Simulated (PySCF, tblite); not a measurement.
Compound: C₆H₁₂F₂Si.
Z-matrix (Å and degrees, GFN2-xTB geometry), rows numbered from 1:
```
C 
C   1  1.5221
C   2  1.5309  1  112.54
Si  3  1.8974  2  114.85  1    66.11
F   4  1.6213  3  108.20  2    49.17
C   4  1.9105  3  110.46  2   164.36
C   6  1.4844  4  111.93  3    63.33
C   7  1.3190  6  123.97  4  -109.68
F   8  1.3497  7  121.70  6   178.22
H   1  1.0879  2  110.56  3    55.62
H   1  1.0868  2  110.56  3   -64.51
H   1  1.0875  2  110.44  3   175.61
H   2  1.0914  1  109.28  3   121.66
H   2  1.0934  1  108.93  3  -120.98
H   3  1.0935  2  108.28  1  -172.23
H   3  1.0915  2  108.78  1   -57.31
H   4  1.4580  3  116.37  2   -66.86
H   6  1.0904  4  109.89  3   -59.08
H   6  1.0902  4  108.36  3  -176.14
H   7  1.0802  6  117.02  4    68.66
H   8  1.0799  7  126.48  6    -1.67
```

Level of theory: PBE0/pcSseg-1 in PySCF (dipole) on a GFN2-xTB geometry, gas phase.

Take the most abundant isotopes and a rigid rotor. The values belong to one conformer with, in the numbering `[CH3:1][CH2:2][CH2:3][Si@@H:4]([F:5])[CH2:6]/[CH:7]=[CH:8]/[F:9]`, C1–C2–C3–Si4 66°, C2–C3–Si4–F5 49°, C3–Si4–C6–C7 63°, Si4–C6–C7–C8 -110°.

(1) Give the principal moments of inertia and the rotational constants in MHz.

(2) Classify the top.

(3) Is it planar, by Δ = Ic − Ia − Ib?

(4) Give the other two planar moments, Paa and Pbb, and the rms extents of the mass along the axes.

(5) Give the coordinates in the principal-axis frame, origin at the centre of mass.

(6) Where do the levels up to J = 2 lie, in MHz?

(7) Predict some low-J microwave lines.

(8) Estimate the classical rotational partition function at 25 K, 200 K and 500 K.

## Answers

(1) Ia = 263.60, Ib = 817.49, Ic = 997.32 u·Å²; 505379 MHz·u·Å²/I gives A = 1917, B = 618.2, C = 506.7 MHz.

(2) An asymmetric top. Ray's parameter κ = (2B − A − C)/(A − C) = -0.842; −1 is the prolate and +1 the oblate limit.

(3) Not planar: Δ = Ic − Ia − Ib = -83.77 u·Å². For a rigid frame Δ = −2 Σ m c², so Σ m c² = 41.88 u·Å² lies off the ab plane: 18.21 from hydrogen and 23.67 from heavier atoms. The atom farthest from that plane is 1.76 Å away.

(4) Paa = Σ m a² = (Ib + Ic − Ia)/2 = 775.61 and Pbb = Σ m b² = (Ia + Ic − Ib)/2 = 221.71 u·Å². With the mass M = 150.07 u, the rms extents √(P/M) along a, b and c are 2.27, 1.22, 0.53 Å.

(5) The sense of each axis is arbitrary; atoms in the order of the calculation.
```
atom  mass (u)   a (Å)   b (Å)   c (Å)
  C1    12.000  -3.101   1.629   0.736
  C2    12.000  -2.527   1.308  -0.637
  C3    12.000  -1.053   0.901  -0.575
 Si4    27.977  -0.714  -0.735   0.324
  F5    18.998  -1.727  -1.856  -0.265
  C6    12.000   1.043  -1.367  -0.078
  C7    12.000   2.092  -0.436   0.409
  C8    12.000   2.847   0.302  -0.382
  F9    18.998   3.764   1.160   0.111
 H10     1.008  -2.510   2.399   1.227
 H11     1.008  -3.104   0.743   1.365
 H12     1.008  -4.124   1.988   0.645
 H13     1.008  -3.106   0.502  -1.090
 H14     1.008  -2.627   2.189  -1.277
 H15     1.008  -0.675   0.823  -1.598
 H16     1.008  -0.485   1.705  -0.103
 H17     1.008  -0.980  -0.754   1.757
 H18     1.008   1.148  -1.515  -1.153
 H19     1.008   1.176  -2.339   0.398
 H20     1.008   2.214  -0.350   1.478
 H21     1.008   2.827   0.313  -1.462
```

(6) Above 0(0,0):
J = 1: 1(0,1) 1125, 1(1,1) 2424, 1(1,0) 2535
J = 2: 2(0,2) 3368, 2(1,2) 4562, 2(1,1) 4897, 2(2,1) 8794, 2(2,0) 8801
Those of J = 1 are B + C, A + C and A + B.

(7) The dipole components are |μa| = 0.36 D, |μb| = 0.51 D, |μc| = 0.42 D. Intensities carry the squares of the components, which stand as 0.49 : 1.00 : 0.68 (a : b : c). Some lines, for components of 0.1 D or more:

```json
{"type": "b", "branch": "R", "J(Ka,Kc)": "2(0,2) ← 1(1,1)", "MHz": "944", "lower level (cm⁻¹)": "0.081"}
{"type": "b", "branch": "R", "J(Ka,Kc)": "4(1,3) ← 3(2,2)", "MHz": "974", "lower level (cm⁻¹)": "0.406"}
{"type": "a", "branch": "Q", "J(Ka,Kc)": "4(1,3) ← 4(1,4)", "MHz": "1113", "lower level (cm⁻¹)": "0.401"}
{"type": "b", "branch": "Q", "J(Ka,Kc)": "5(1,4) ← 5(0,5)", "MHz": "2370", "lower level (cm⁻¹)": "0.555"}
{"type": "a", "branch": "R", "J(Ka,Kc)": "3(2,1) ← 2(2,0)", "MHz": "3402", "lower level (cm⁻¹)": "0.294"}
{"type": "b", "branch": "Q", "J(Ka,Kc)": "3(2,1) ← 3(1,2)", "MHz": "3769", "lower level (cm⁻¹)": "0.281"}
{"type": "a", "branch": "R", "J(Ka,Kc)": "5(4,1) ← 4(4,0)", "MHz": "5640", "lower level (cm⁻¹)": "1.098"}
{"type": "b", "branch": "R", "J(Ka,Kc)": "2(2,0) ← 1(1,1)", "MHz": "6377", "lower level (cm⁻¹)": "0.081"}
{"type": "b", "branch": "R", "J(Ka,Kc)": "5(2,4) ← 4(1,3)", "MHz": "9130", "lower level (cm⁻¹)": "0.438"}
{"type": "c", "branch": "R", "J(Ka,Kc)": "5(2,3) ← 4(1,3)", "MHz": "9362", "lower level (cm⁻¹)": "0.438"}
{"type": "b", "branch": "R", "J(Ka,Kc)": "4(3,2) ← 3(2,1)", "MHz": "11257", "lower level (cm⁻¹)": "0.407"}
{"type": "b", "branch": "R", "J(Ka,Kc)": "5(4,2) ← 4(3,1)", "MHz": "15110", "lower level (cm⁻¹)": "0.783"}
{"type": "c", "branch": "R", "J(Ka,Kc)": "5(5,1) ← 4(4,1)", "MHz": "17819", "lower level (cm⁻¹)": "1.098"}
```

(8) Point group C1, symmetry number σ = 1; q = (√π/σ)·√((kT/h)³/(ABC)), k/h = 20836.6 MHz/K: 27200 at 25 K, 615000 at 200 K, 2430000 at 500 K.

Its GFN2-xTB frequencies are all real (lowest 18 cm⁻¹). These are rigid-rotor constants of the computed structure; measured ground-state constants (B0) also hold zero-point vibration. A rigid rotor knows nothing of internal rotation, which can split or shift real lines.

Time: 44 s wall; peak memory 0.98 GiB. Hardware: Arm Neoverse V2, one thread, shared host. This is the PBE0/pcSseg-1 job that gave the dipole, with the shieldings it also computed.
